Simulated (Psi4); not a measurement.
C₂H₅AlBrClO (SMILES CC[O][Al]([Cl])[Br]), singlet, geometry from GFN2-xTB (such geometries of metal compounds can be far from the true shape).

The Psi4 input:
```
memory 2 GB

molecule mol {
0 1
  Al   -0.133790   -0.365573    0.321088
  Cl   -0.047488   -2.069502    1.406631
  Br    1.344638    1.299127    0.630026
  O    -1.275792   -0.085514   -0.819063
  C    -2.177590    0.136832   -1.869133
  C    -1.797298   -0.681925   -3.093089
  H    -3.180700   -0.140142   -1.526016
  H    -2.171408    1.205118   -2.113229
  H    -1.799773   -1.741723   -2.847484
  H    -2.507521   -0.499441   -3.894808
  H    -0.800682   -0.404593   -3.430422
}

set basis def2-sv(p)
set reference rks

energy('r2scan')
print_variables()
```

Problem. What total energy does Psi4 1.11 with R2SCAN/def2-SV(P) give?

Solution. -3430.6113 Eh

Problem. Estimate the dipole moment that R2SCAN/def2-SV(P) returns for this input.

Solution. 2.36 D

Problem. Predict the number of basis functions from R2SCAN/def2-SV(P).

Solution. 120

Problem. What is the computed nuclear repulsion energy (R2SCAN/def2-SV(P))?

Solution. 553.0174 Eh
